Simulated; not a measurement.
Results of a calculation; reference values are marked as such.
All-electron atom: Db3+ in [Rn] 5f14 6d2 (the NIST ground configuration). Code: a radial shooting solver on a logarithmic mesh with Libxc functionals. Model: scalar-relativistic Kohn-Sham, PBE, spin-polarised, spherical densities, finite nucleus; open shells are filled with parallel spins first (spin-orbit coupling, left out, can overturn this in heavy ions); Fermi nuclear charge, rms radius 5.96 fm (estimated from 0.836 A^(1/3) + 0.57 fm).

Local quantities along the radius. ELF = 1/(1 + alpha^2) is the electron localisation function; alpha = (tau - tau_W)/tau_unif compares the Pauli kinetic energy density with that of the uniform gas (summed over spins); -r V(r) is the screened charge that the Kohn-Sham potential of spin up presents (atomic units). tau is taken from the large components.

r (bohr)	ELF	alpha	-r V(r)
0.000753	1.000	0.01576	104.5
0.00102	1.000	0.01919	104.2
0.001383	0.999	0.02431	103.9
0.001874	0.999	0.03241	103.5
0.00254	0.998	0.04611	103.0
0.003443	0.995	0.07134	102.2
0.004666	0.985	0.1225	101.3
0.006273	0.949	0.2326	100.1
0.008502	0.802	0.4963	98.53
0.01152	0.490	1.021	96.53
0.01562	0.335	1.410	93.98
0.02116	0.490	1.021	90.84
0.02868	0.719	0.6247	86.96
0.03887	0.712	0.6361	82.23
0.05268	0.428	1.157	76.56
0.0714	0.411	1.197	70.00
0.09676	0.683	0.6813	62.63
0.1311	0.541	0.9212	54.48
0.1777	0.355	1.348	45.88
0.2409	0.688	0.6741	37.34
0.3264	0.545	0.9146	29.27
0.4424	0.323	1.449	22.04
0.5996	0.643	0.7447	15.80
0.8061	0.521	0.9584	10.80
1.093	0.476	1.050	7.326
1.481	0.524	0.9530	5.323
2.007	0.338	1.398	4.283
2.72	0.116	2.763	3.743
3.686	0.024	6.372	3.510
4.995	0.001	26.50	3.333
6.77	0.000	286.0	3.107

On this mesh the ELF has minima near r = 0.016, 0.061, 0.18, 0.44, 0.94 bohr, which separate the shells, and maxima near 0.033 (0.75), 0.097 (0.68), 0.28 (0.69), 0.60 (0.64), 1.5 (0.52).

The calculation behind this took 0.35 s of wall time on one thread of Arm Neoverse V2. The host was shared, so the time is rough.
